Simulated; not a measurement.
Reaction (redistribution): `OB[SiH2][AlH2]` + `CBCC` → `CB[CH2][AlH2]` + `C[SiH2]BO`

Isolated molecules relaxed with PBE0-D4/def2-TZVP; ΔE leaves out vibrations. CCSD(T)/CBS adds triple-zeta CCSD(T) − MP2 to the extrapolated MP2 energy (def2 sets, frozen cores). One conformer a species, not always the lowest.

| species | CCSD(T)/def2-SVP energy (Eh) |
| --- | --- |
| `OB[SiH2][AlH2]` | -634.16091 |
| `CBCC` | -144.02194 |
| `CB[CH2][AlH2]` | -347.35166 |
| `C[SiH2]BO` | -430.85144 |

(1) Work out ΔE.

(2) What do rigid-rotor, harmonic-oscillator terms from PBE0-D4/def2-TZVP frequencies (298.15 K, 1 bar) make of the CCSD(T)/CBS value? (Estimate.)

Largest T1 diagnostic among the species: 0.015.

Results:

(1) ΔE = (-347.35166) + (-430.85144) − (-634.16091) − (-144.02194) = -0.02025 Eh = -53.2 kJ/mol. CCSD(T)/CBS gives -67.4 kJ/mol.

(2) The calculation gave: ΔZPE = -3.2 kJ/mol, ΔH = -71.1 kJ/mol, ΔS = -8 J/(mol·K), ΔG = -68.7 kJ/mol. Modes under 50 cm⁻¹ make the entropy rough.

At CCSD(T), def2-SVP lies +14.3 kJ/mol from the extrapolated value and def2-TZVPP +1.8 kJ/mol. Leaving LDA and LC-ωPBE aside and taking each functional with its dispersion term where it has one, the values, not all of them listed here, spread over 17.9 kJ/mol, from ωB97M-V to revPBE-D4.

Wall-clock times of runs on species here (10 to 13 atoms): revPBE-D4/def2-TZVPP single point (4 runs), 1 to 2.8 s each; CCSD(T)/def2-TZVPP single point (4 runs), 28 s to 7.1 min each. They ran on 2 threads of various AMD EPYC and Arm Neoverse processors (where recorded). Some hosts were shared, and the program was a development build.
